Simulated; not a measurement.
A nudged elastic band was laid between two geometries of CH₄GeS (7 atoms, charge 0, multiplicity 1).

Theory: UKS BHLYP-D4/def2-SVP.

* movable images: 5
* climbing image: yes
* spring: 5.0 eV/Å²
* optimiser: quadratic models (default)
* start path: through a guess of the saddle point
* force threshold: 0.03 eV/Å
* iteration limit: 60
* end points: relaxed

First end point:

```xyz
7
Properties=species:S:1:pos:R:3
S 0.022 -2.267 0.832
C -0.553 -0.993 0.039
Ge 0.368 0.734 -0.093
H -1.530 -1.070 -0.452
H 0.246 1.262 -1.528
H -0.323 1.720 0.856
H 1.830 0.546 0.300
```

Last end point:

```xyz
7
Properties=species:S:1:pos:R:3
S -1.239 -1.447 0.588
C -0.080 -0.914 -0.437
Ge 0.565 0.900 -0.118
H -1.478 -2.707 0.132
H 0.334 1.677 -1.414
H -0.106 1.644 1.051
H 2.066 0.779 0.152
```

(1) What changes between the two ends?

(2) Give the energies along the band, and the barrier.

(3) What is the geometry of the highest image?

Results:

(1) Bonds broken: C2–H4. Bonds formed: S1–H4.

(2) The run converged. The highest image is number 3 of 0 to 6, 3.50 eV above the first end and 1.54 eV above the last; the last end lies 1.97 eV above the first. The profile has 2 maxima (images 3, 5) with wells between them (image 4): this band takes more than one step, which may be the mechanism or a detour left from its start path. Neighbouring images differ by up to 2.1 eV, so the band resolves the path poorly. A vibrational analysis at the climbing image gives one clearly imaginary mode, 1868i cm⁻¹: a first-order saddle point.

```
image  path coordinate (Å)  energy (eV)  C2–H4 (Å)  S1–H4 (Å)
    0                 0.00         0.00       1.10       2.34
    1                 0.48         0.08       1.09       2.27
    2                 0.97         1.37       1.12       1.88
    3                 1.45         3.50       1.45       1.44
    4                 2.36         1.98       2.30       1.35
    5                 3.27         2.02       2.34       1.36
    6                 4.17         1.97       2.34       1.36
```

(3) 
```xyz
7
Properties=species:S:1:pos:R:3
S -0.220 -2.277 0.376
C -0.701 -0.701 -0.044
Ge 0.425 0.886 -0.083
H -1.549 -1.877 -0.001
H 0.413 1.447 -1.507
H -0.168 1.919 0.877
H 1.862 0.535 0.337
```

Run time: 7 min on 2 threads of AMD EPYC 7R13 Processor (Zen 3), on a shared host, peak memory 0.3 GiB.
